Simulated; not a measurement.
The gradient vanishes at this geometry of BH2(CH3).

```xyz
7

B      0.2016     0.0000    -0.8622
C     -0.2053     0.0000     0.6374
H     -1.2809     0.0000     0.8535
H      0.2606    -0.8673     1.1416
H      0.2606     0.8673     1.1416
H     -0.6073     0.0000    -1.7546
H      1.3706     0.0000    -1.1572
```
Charge 0, spin multiplicity 1.

Problem. Is this stationary point a minimum or a saddle point for PBE-D3(BJ)/def2-TZVP, restricted? Give the evidence from the Hessian.

Solution. First-order saddle, 156i cm⁻¹. Vibrational wavenumbers (cm⁻¹): 156i, 610, 644, 946, 1031, 1054, 1205, 1269, 1399, 1402, 2512, 2584, 2940, 2983, 3060. The lowest imaginary mode moves mainly H6, H4, H5, H7. Stepping along it and relaxing lowers the energy by 0.19 kcal/mol: the bonds are kept, in a shape that is trigonal planar (that point against this one: another conformation, H–B–C–H torsions 26/88/158° against 0/56/124/180°), and the point group is then Cs (minimum). The finite-difference Hessian keeps the D3 coordination weights fixed.
